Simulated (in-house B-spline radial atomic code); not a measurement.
# Pu+: [Kr] (4d3/2)4 (4d5/2)5 4f14 5s2 5p6 5d10 5f6 6s2 6p6 7s2 (with a hole in an inner shell)

All numbers are computed (Dirac-Kohn-Sham PBE, spherical fractional occupations; Fermi nucleus of rms radius 5.8948 fm) with a radial B-spline atomic code at the basis-set limit, not measured.

Z_r = [3n² - l(l+1)]/(2<r>); Z_e = n√(-2ε); the last column is Slater's effective charge. Values are occupation-weighted means over j. An effective charge above Z reflects the relativistic contraction of the inner shells.

| shell | electrons | ε (eV) | <r> (bohr) | Z_r | Z_e | Slater |
| --- | --- | --- | --- | --- | --- | --- |
| 1s | 2 | -121910 | 0.01323 | 113.38 | 94.66 | 93.70 |
| 2s | 2 | -22993 | 0.0547 | 109.69 | 82.22 | 89.85 |
| 2p | 6 | -19376 | 0.05113 | 97.79 | 75.47 | 89.85 |
| 3s | 2 | -5872.3 | 0.1425 | 94.75 | 62.33 | 82.75 |
| 3p | 6 | -4854.3 | 0.1462 | 85.52 | 56.67 | 82.75 |
| 3d | 10 | -3831.6 | 0.1346 | 78.02 | 50.34 | 72.85 |
| 4s | 2 | -1537.9 | 0.3085 | 77.79 | 42.53 | 66.25 |
| 4p | 6 | -1198.9 | 0.3306 | 69.57 | 37.55 | 66.25 |
| 4d | 9 | -821.99 | 0.3442 | 61.01 | 31.09 | 55.20 |
| 4f | 14 | -447.49 | 0.338 | 53.26 | 22.94 | 44.45 |
| 5s | 2 | -355.6 | 0.6347 | 59.09 | 25.56 | 37.20 |
| 5p | 6 | -246.59 | 0.709 | 51.48 | 21.29 | 37.20 |
| 5d | 10 | -121.91 | 0.8296 | 41.58 | 14.97 | 23.85 |
| 6s | 2 | -60.111 | 1.392 | 38.80 | 12.61 | 12.15 |
| 6p | 6 | -33.578 | 1.706 | 31.07 | 9.43 | 12.15 |
| 5f | 6 | -14.207 | 1.263 | 24.95 | 5.11 | 15.25 |
| 7s | 2 | -10.244 | 3.567 | 20.61 | 6.07 | 3.85 |

The least bound orbital is 7s1/2 at -10.24 eV, and it is also the most diffuse (<r> = 3.567 bohr). The part-filled 4d shell lies below the filled 7s shell in orbital energy.

For the 1s electron the small component carries 13.4 % of the norm, the zero-frequency Breit interaction raises the level by 551.5 eV, self-energy by 382.6 eV, and vacuum polarisation lowers it by 98.43 eV.

The run behind this took 1.7 s (wall time) on one thread (processor not recorded).
